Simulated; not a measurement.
Steps of a relaxation of CH₃ClFOSTa (`C[O][Ta]([F])(=[S])[Cl]`) with RKS PBE0-D4/def2-TZVP.

```sh
$ dft run in.yaml --threads 2 --pin off --events-out ev --progress --plain --max-ram 32768MiB --backend cuda --devices 0, --max-vram 18GiB
```

```yaml
crystal:
  periodic: [false, false, false]
  atoms:
    - {symbol: C, position_ang: [-0.814346, -0.739635, 1.201376]}
    - {symbol: O, position_ang: [0.085195, -0.623305, 0.115540]}
    - {symbol: Ta, position_ang: [0.788147, 0.520595, -1.188207]}
    - {symbol: F, position_ang: [0.406150, -0.152655, -2.912555]}
    - {symbol: S, position_ang: [-0.273198, 2.402302, -0.920984]}
    - {symbol: Cl, position_ang: [3.042329, 0.873439, -0.778609]}
    - {symbol: H, position_ang: [-1.524909, -1.567993, 1.002406]}
    - {symbol: H, position_ang: [-1.376381, 0.208743, 1.338293]}
    - {symbol: H, position_ang: [-0.244486, -0.967791, 2.125641]}
basis:
  gaussian: {orbitals: def2-TZVP}
hamiltonian: {xc: pbe0, dispersion: d4}
relax: {f_tol: 0.005, max_steps: 150}
```

Positions (Å) and forces (eV/Å) along the path, 8 of 8 steps:

```xyz
9
step=1 energy=-30755.7144 eV
C    -0.814   -0.740    1.201   -0.206    0.003    0.245
O     0.085   -0.623    0.116    0.155    0.353   -0.338
Ta    0.788    0.521   -1.188   -0.568    0.153    0.282
F     0.406   -0.153   -2.913    0.195    0.186    0.606
S    -0.273    2.402   -0.921    0.401   -0.642   -0.130
Cl    3.042    0.873   -0.779   -0.421   -0.116   -0.116
H    -1.525   -1.568    1.002    0.387    0.423    0.058
H    -1.376    0.209    1.338    0.313   -0.480   -0.105
H    -0.244   -0.968    2.126   -0.256    0.120   -0.501
9
step=2 energy=-30755.7579 eV
C    -0.806   -0.737    1.193   -0.101   -0.005    0.120
O     0.090   -0.617    0.112   -0.130   -0.034    0.134
Ta    0.756    0.543   -1.162    0.293   -0.582   -0.249
F     0.434   -0.160   -2.865   -0.035    0.029    0.011
S    -0.269    2.401   -0.925   -0.340    0.564    0.072
Cl    2.988    0.842   -0.789    0.198    0.045    0.037
H    -1.508   -1.554    0.988    0.112    0.118    0.028
H    -1.358    0.202    1.328    0.083   -0.161   -0.012
H    -0.240   -0.966    2.104   -0.082    0.027   -0.142
9
step=3 energy=-30755.7683 eV
C    -0.809   -0.737    1.195   -0.019   -0.016    0.030
O     0.086   -0.616    0.113   -0.009    0.045   -0.009
Ta    0.767    0.535   -1.165   -0.012   -0.099   -0.037
F     0.426   -0.158   -2.869    0.010    0.014    0.055
S    -0.275    2.404   -0.927   -0.028    0.058    0.005
Cl    3.007    0.848   -0.789    0.022    0.001    0.002
H    -1.507   -1.552    0.991    0.026    0.024   -0.001
H    -1.361    0.197    1.332    0.023   -0.031   -0.011
H    -0.244   -0.966    2.101   -0.012    0.005   -0.034
9
step=4 energy=-30755.7687 eV
C    -0.810   -0.737    1.195    0.001   -0.014    0.004
O     0.085   -0.613    0.114   -0.001    0.033   -0.011
Ta    0.766    0.536   -1.165   -0.005   -0.021    0.008
F     0.426   -0.161   -2.865    0.000    0.002    0.012
S    -0.275    2.408   -0.929    0.000    0.006   -0.005
Cl    3.008    0.846   -0.790    0.000   -0.002   -0.001
H    -1.505   -1.553    0.989    0.000   -0.003   -0.004
H    -1.362    0.195    1.333    0.000    0.002   -0.002
H    -0.244   -0.967    2.100    0.003   -0.002    0.000
9
step=5 energy=-30755.7689 eV
C    -0.810   -0.739    1.196    0.009   -0.009   -0.009
O     0.084   -0.608    0.116   -0.003    0.018    0.002
Ta    0.766    0.538   -1.164   -0.002    0.015    0.010
F     0.424   -0.163   -2.861   -0.002   -0.006   -0.008
S    -0.273    2.413   -0.935    0.011   -0.013   -0.003
Cl    3.010    0.845   -0.791   -0.005   -0.001   -0.001
H    -1.503   -1.555    0.987   -0.007   -0.008   -0.002
H    -1.365    0.192    1.336   -0.007    0.008    0.003
H    -0.243   -0.969    2.100    0.005   -0.003    0.009
9
step=6 energy=-30755.7691 eV
C    -0.812   -0.741    1.198    0.005    0.007    0.004
O     0.088   -0.594    0.126   -0.007   -0.004   -0.019
Ta    0.767    0.542   -1.165    0.004    0.000    0.021
F     0.421   -0.170   -2.856   -0.001   -0.006   -0.003
S    -0.268    2.419   -0.948   -0.001    0.004   -0.003
Cl    3.012    0.848   -0.798    0.000    0.001   -0.003
H    -1.503   -1.555    0.975    0.004    0.000   -0.004
H    -1.368    0.188    1.348   -0.002   -0.002    0.004
H    -0.249   -0.984    2.102   -0.002   -0.001    0.004
9
step=7 energy=-30755.7692 eV
C    -0.811   -0.741    1.199   -0.007   -0.004    0.000
O     0.082   -0.592    0.122    0.001    0.000    0.004
Ta    0.767    0.544   -1.165   -0.001    0.003   -0.002
F     0.424   -0.172   -2.856    0.000    0.000   -0.001
S    -0.267    2.423   -0.955    0.000   -0.001    0.000
Cl    3.010    0.848   -0.795    0.002    0.000    0.000
H    -1.505   -1.554    0.976    0.001    0.001    0.002
H    -1.367    0.186    1.356    0.001    0.001   -0.003
H    -0.245   -0.988    2.099    0.003   -0.001    0.000
9
step=8 energy=-30755.7692 eV
C    -0.812   -0.741    1.199    0.001    0.000    0.001
O     0.083   -0.592    0.123    0.000    0.000    0.000
Ta    0.767    0.544   -1.165    0.000   -0.001    0.001
F     0.424   -0.172   -2.856    0.000    0.000    0.000
S    -0.267    2.423   -0.953    0.000    0.000    0.000
Cl    3.011    0.848   -0.795    0.000    0.000    0.000
H    -1.504   -1.555    0.976    0.000   -0.001    0.000
H    -1.368    0.186    1.354    0.000    0.000    0.000
H    -0.245   -0.986    2.100    0.000    0.000    0.000
```

Run time 31 s (2 threads of an AMD EPYC 7R13 on a shared host and a share of an NVIDIA H100 80 GB); peak host memory 0.92 GiB.
